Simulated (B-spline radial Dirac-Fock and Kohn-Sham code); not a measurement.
**Es⁶⁺: K-LL lines in intermediate coupling**

System: Es⁶⁺ in the configuration 1s2 2s2 2p6 3s2 3p6 3d10 4s2 4p6 4d10 4f14 5s2 5p6 5d10 5f7 6s2 6p6.

The run's input, task.json:

```json
{"items": [{
  "Z": 99,
  "q": 6,
  "cfg": [[1, 0, 2], [2, 0, 2], [2, 1, 6], [3, 0, 2], [3, 1, 6], [3, 2, 10], [4, 0, 2], [4, 1, 6], [4, 2, 10], [4, 3, 14], [5, 0, 2], [5, 1, 6], [5, 2, 10], [5, 3, 7], [6, 0, 2], [6, 1, 6]],
  "A": 252,
  "rrms": 5.8505,
  "do": ["binding", "quiet", "double"]
}]}
```

Run with: `python xray_run.py task.json out`

Method: relaxed Dirac-Fock hole states (ΔSCF) with Breit and QED corrections and a finite nucleus. Computed with a radial B-spline solver. The two-hole levels come from diagonalising the Coulomb interaction among the jj configurations; intensities are independent-particle Coulomb rates. Kinetic energies are from the vacuum level. No correlation. Open outer shells are spectators and are not coupled to the holes. The rates lack the Breit term, which in heavy atoms raises K-L1L1 and K-L1L2. Labels follow the leading weight; the literature often keeps the label of the LS limit.

```
kinetic energy (eV)  J  leading jj holes (weight)  leading LS term (weight)  intensity (%)
            84328.9  0                L1L1 (1.00)                ¹S0 (1.00)           17.7
            85256.0  1                L1L2 (1.00)                ³P1 (0.65)           26.1
            85315.4  0                L1L2 (1.00)                ³P0 (1.00)            5.2
            86065.7  0                L2L2 (1.00)                ³P0 (0.66)            2.2
            90729.9  1                L1L3 (1.00)                ¹P1 (0.65)            9.7
            90851.3  2                L1L3 (1.00)                ³P2 (1.00)            3.2
            91650.0  2                L2L3 (1.00)                ¹D2 (0.67)           27.8
            91684.3  1                L2L3 (1.00)                ³P1 (1.00)            0.3
            97119.3  0                L3L3 (1.00)                ¹S0 (0.66)            0.7
            97191.1  2                L3L3 (1.00)                ³P2 (0.67)            7.2
```

The strongest line, by its leading LS label ¹D2, lies at 91650.0 eV. The mean weight of the leading component is 1.00 in jj and 0.80 in LS coupling, so jj labels describe these levels better.

Run: 70 s of CPU time on 1 thread of Intel(R) Xeon(R) Platinum 8375C CPU @ 2.90GHz (shared host), peak memory 0.62 GiB.
